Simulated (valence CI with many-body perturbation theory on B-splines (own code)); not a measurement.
Results of a calculation; reference values are marked as such.
Sensitivity of CI+MBPT for Sg LXXV

Level of theory: configuration interaction combined with many-body perturbation theory (CI+MBPT): four valence electrons over a frozen Dirac-Fock core [Ar] 3d10, radial functions for each j: 6 s, 6 p, 5 d, 3 f, 1 g, with the one-electron correlation potential Σ1 (screened to all orders), the two-electron term Σ2, the three-electron term Σ3, Breit, model QED; selected single and double excitations, second order for the rest, scaled by the run's own slope (own B-spline code, finite nucleus).

The last digits are not significant, and no measured levels were compared; by estimate large intervals hold to a few tenths of a per cent, small ones and those within an open d or f shell to about a per cent.

The reference run has the lowest level (4s^2 4p1/2^2) J=0 and an ionisation energy of 6463.93 eV. Its largest variational space holds 10000 state functions.

Levels are named by their leading jj configuration (3d3/2^4 stands for four electrons in 3d with j = 3/2), which in mixed levels can hold well under half, so a name can repeat and another be missing.

Changed runs:
A. size limit of the variational space 10000 → 3000; second order for the rest on → off; cutoff of virtual states (hartree) 22472 → 40560
B. scale of Σ1 1 → 0
C. highest l in the core sums 6 → 4; QED terms on → off
D. correlating orbitals by l 3 3 3 2 1 → 2 2 1 1 0; natural orbitals for correlation on → off (bad on purpose)

Excitation energies of the reference run in cm⁻¹, and shifts in cm⁻¹:

```
                 Level  Reference        A      B       C      D
(4s^2 4p1/2 4p3/2) J=1    5506520     +105  -6062    -604   -851
(4s^2 4p1/2 4p3/2) J=2    5559990     +310  -6056    -583   -488
(4s 4p1/2^2 4p3/2) J=2    7057120     +304  -3914  +39662  -1055
(4s 4p1/2^2 4p3/2) J=1    7242850     +150  -3847  +38247   -556
(4s^2 4p1/2 4d3/2) J=2    7693150     +384  -2369  +11745   -476
(4s^2 4p1/2 4d3/2) J=1    7958360     +197  -2507  +13242   +689
(4s^2 4p1/2 4d5/2) J=2    8875970     +509  -4540   +9683   -316
(4s^2 4p1/2 4d5/2) J=3    8893990     +410  -4546   +9505   +172
(4s 4p1/2^2 4d3/2) J=1    9260910      +80   -232  +52142   -638
(4s 4p1/2^2 4d3/2) J=2    9317760     +368   -249  +52047   -263
(4s 4p1/2^2 4d5/2) J=3   10408400     +297  -2434  +49418   -640
(4s 4p1/2^2 4d5/2) J=2   10517500     +432  -2409  +49796   +248
Ionisation energy (eV)    6463.93  +0.0073  -2.54   +1.24  -0.39
```

Time and hardware: 4 timed runs behind this needed 14 to 19 s of wall time each, on one thread of AMD EPYC 9R45 (Zen 5). The hosts were shared, so the times are rough.
